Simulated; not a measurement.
A set of 12 reactions (hydrogenolysis), with CCSD(T)/CBS values in kJ/mol:

```
                                                  reaction      ΔE
       `C[CH2][SbH][SiH3]` + H₂ → `[CH3][SbH][SiH3]` + CH₄   -73.1
     `[SiH3]C([SiH3])(Cl)Cl` + H₂ → `[SiH3]C(Cl)Cl` + SiH₄   -21.1
                         `CC(N)(O)S` + H₂ → `CC(N)S` + H₂O   -64.8
                       `NC1=C(O)C1` + H₂ → `NC1=CC1` + H₂O  -110.0
   `O[SiH](O)O[SiH](O)Cl` + H₂ → `O[SiH2]O[SiH](O)O` + HCl    95.5
                         `CCOB(C)Cl` + H₂ → `CCOBCl` + CH₄   -12.4
`CO[SiH2][CH](F)[InH2]` + H₂ → `F[CH2][InH2]` + `CO[SiH3]`    17.3
   `BN([SiH3])[CH2][AlH2]` + H₂ → `BN(C)[SiH3]` + `[AlH3]`    -4.1
      `[NH2][GeH]([OH])[F]` + H₂ → `[NH2][GeH2][OH]` + H–F    69.9
       `C[Se][Ga]([F])[F]` + H₂ → `[F][GaH][F]` + `C[SeH]`    78.5
                             `O=C=CO` + H₂ → `C=C=O` + H₂O  -154.8
      `F[SiH]1[O][GeH2]1` + H₂ → `[O]1[SiH2][GeH2]1` + H–F   125.5
```

Gas-phase electronic energies from the program, PBE0-D4/def2-TZVP geometries. CCSD(T)/CBS adds triple-zeta CCSD(T) − MP2 to the extrapolated MP2 energy (def2 sets, frozen cores). This one scheme is used for every species. DFT in def2-TZVPP. B3LYP here is the variant with VWN-RPA as its local correlation; programs differ in this. def2 core potentials past Kr. For Ga, Ge, In, Sb, Se outer-core shells are correlated without core-valence functions, which leaves a few kJ/mol of doubt a bond. Scalar relativity is left out up to krypton. Each species was taken in one conformer, which may not be the lowest. Close contacts that the SMILES don't draw, and that count in the energies: In···O 2.47 Å in `CO[SiH2][CH](F)[InH2]`; H···Al 1.95 Å in `BN([SiH3])[CH2][AlH2]`.

Question: Give the mean, mean absolute and largest difference (level minus CCSD(T)/CBS, kJ/mol) for: PBE-D4, r2SCAN-D4, B3LYP-D4, ωB97X-V, ωB97M-V, HF/def2-TZVPP, MP2/def2-TZVPP, SCS-MP2/def2-TZVPP, CCSD(T)/def2-TZVPP, MP2/def2-QZVPP, SCS-MP2/def2-QZVPP, HF/CBS(def2), MP2/CBS(def2), CCSD/CBS(def2). (Best estimate.)

Answer: The calculation gave: 
```csv
level,mean,mean absolute,largest
PBE-D4,4.5,5.6,19.3
r2SCAN-D4,5.3,6.6,13.6
B3LYP-D4,0.7,5.7,-11.5
ωB97X-V,-0.2,6.8,-11.9
ωB97M-V,0.9,4.8,-8.2
HF/def2-TZVPP,-20.4,21.2,-51.9
MP2/def2-TZVPP,2.5,3.5,6.5
SCS-MP2/def2-TZVPP,-1.8,4.6,-13.9
CCSD(T)/def2-TZVPP,-1.4,3.8,-9.2
MP2/def2-QZVPP,3.3,4.0,7.6
SCS-MP2/def2-QZVPP,-1.1,3.1,-9.2
HF/CBS(def2),-20.5,21.8,-52.4
MP2/CBS(def2),3.9,5.1,9.5
CCSD/CBS(def2),-4.8,4.8,-8.2
```

The largest T1 diagnostic in the set is 0.016, for `C=C=O` (customary mark 0.02).

CCSD(T)/CBS is a level of theory with its own doubt, and the functionals carry their triple-zeta basis error, so these figures describe this set and don't rank the functionals.

Wall-clock times of runs on species here (2 to 14 atoms): PBE-D4/def2-TZVPP single point (33 runs), 0.1 to 16 s each on 2 to 4 threads, plus one NVIDIA H100 GPU for 4 of the runs; CCSD(T)/def2-QZVPP single point (9 runs), 0.15 to 61 s each on 2 to 4 threads; wB97M-V/def2-TZVPP single point (33 runs), 0.15 to 21 s each on 2 to 4 threads, plus one NVIDIA H100 GPU for 4 of the runs; PBE0-D4/def2-TZVP vibrational analysis (27 runs), 0.15 s to 3.8 min each on 2 to 4 threads, plus one NVIDIA H100 GPU for one of the runs. They ran on various AMD EPYC, Arm Neoverse and Intel Xeon processors (where recorded). Some hosts and some GPUs were shared, so the times are rough. The program was a development build.
